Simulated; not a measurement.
Results of a calculation; reference values are marked as such.
The californium ion Cf2+ inside a hard spherical wall (all orbitals vanish at R), configuration held at [Rn] 5f10 and not refilled when levels cross. Level of theory: scalar-relativistic Kohn-Sham, PBEsol, spin-polarised, spherical densities, finite nucleus; open shells are filled with parallel spins first (spin-orbit coupling, left out, can overturn this in heavy ions); Fermi nuclear charge, rms radius 5.84 fm (estimated from 0.836 A^(1/3) + 0.57 fm) (a radial shooting solver on a logarithmic mesh with Libxc functionals). Eigenvalues in eV for spin up, with the zero of energy where the potential of the charges vanishes at infinity; a dash marks a level that is unbound or too diffuse for the functional's potential to be trusted. A positive occupied level is held by the wall or, in an anion where self-interaction has pushed it up, behind a barrier. The pressure on the wall is -dE/dV.

R (bohr)  E (hartree)  kinetic (hartree)    e(5d)    e(6s)    e(6p)    e(5f)  e(7s, empty)  e(6d, empty)  pressure (GPa)
free      -32904.6501          39769.209  -141.62  -71.442  -39.170  -19.315       -15.358       -13.332               0
20        -32904.6501          39769.209  -141.62  -71.442  -39.170  -19.315       -15.358       -13.332        < 0.0001
7         -32904.6500          39769.210  -141.61  -71.435  -39.165  -19.307       -15.243       -13.281         0.00950
5         -32904.6432          39769.273  -141.35  -71.221  -38.978  -19.070       -13.434       -12.496            1.45
4         -32904.5800          39769.788  -140.08  -70.207  -38.017  -17.913        -7.823        -9.962            24.5
3.5       -32904.4144          39770.974  -137.95  -68.527  -36.274  -15.956         0.012        -6.321             110
3         -32903.8297          39774.633  -132.93  -64.567  -31.735  -11.292        17.341         1.887             539
2.5       -32901.6599          39786.278  -121.26  -54.752  -19.325   -0.121        58.429        21.888            2960
1.5       -32849.0715          40001.261  -22.348   83.670   161.54   110.72        493.85        259.29          195000

Timing: 9 timed runs behind this took 0.3 to 0.38 s of wall time each (median 0.35 s), on one thread (processor not recorded).
